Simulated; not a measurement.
Reactions of CH₅NOSn (`N[C](=O)[SnH3]`).

Computed with an electronic-structure code on PBE0-D4/def2-TZVP structures; ΔE is electronic, products minus reactants. CBS: MP2 limit from def2 TZ/QZ plus the TZ coupled-cluster correction, frozen cores. This one scheme is used for every species. Functionals use def2-TZVPP. def2 core potentials past Kr. For Sn outer-core shells are correlated without core-valence functions, which leaves a few kJ/mol of doubt a bond. One conformer a species, not always the lowest. Close contacts that the SMILES don't draw, and that count in the energies: H···Al 1.96 Å in `[AlH2][SiH2][CH2][SnH3]`.

```tsv
reaction	ωB97M-V (kcal/mol)	CCSD(T)/CBS(def2) (kcal/mol)
`N[C](=O)[SnH3]` + `[NH2][SnH3]` → `[SnH3][SnH3]` + `NC(N)=O`	-27.2	-25.7
`N[C](=O)[SnH3]` + `CCF` → `[F][SnH3]` + `CCC(N)=O`	-33.1	-33.8
`N[C](=O)[SnH3]` + `OCS` → `SC[O][SnH3]` + `NC=O`	-14.2	-14.9
`N[C](=O)[SnH3]` + NH₃ → `NC(N)=O` + `[SnH4]`	-8.6	-5.5
`N[C](=O)[SnH3]` + `[CH3][AlH2]` → `[CH3][AlH][SnH3]` + `NC=O`	-16.4	-17.4
`N[C](=O)[SnH3]` + `NC[SiH2][AlH2]` → `[AlH2][SiH2][CH2][SnH3]` + `NC(N)=O`	-32.4	-33.1
`N[C](=O)[SnH3]` + `N[SiH3]` → `NC(=O)N[SiH3]` + `[SnH4]`	-11.0	-8.6
`N[C](=O)[SnH3]` + CH₃NH₂ → `C[NH][SnH3]` + `NC=O`	-2.3	-3.1
`N[C](=O)[SnH3]` + `C=NC` → `C=[N][SnH3]` + `CC(N)=O`	-12.5	-12.9
`N[C](=O)[SnH3]` + `C=C[SiH2][SiH2]O` → `O[SiH2][SiH2][SnH3]` + `C=CC(N)=O`	-13.5	-13.9
```

Largest T1 diagnostic: 0.016, for `N[C](=O)[SnH3]`.

Wall-clock times of runs on species here (4 to 13 atoms): PBE0-D4/def2-TZVPP single point (26 runs), 0.3 to 3.6 s each; wB97M-V/def2-TZVPP single point (26 runs), 0.9 to 16 s each; PBE0-D4/def2-TZVP relaxation (26 runs), 1.9 to 93 s each; PBE0-D4/def2-TZVP vibrational analysis (20 runs), 7 s to 2.6 min each. They ran on 2 to 4 threads of various AMD EPYC, Arm Neoverse and Intel Xeon processors (where recorded). Some hosts were shared, and the program was a development build.
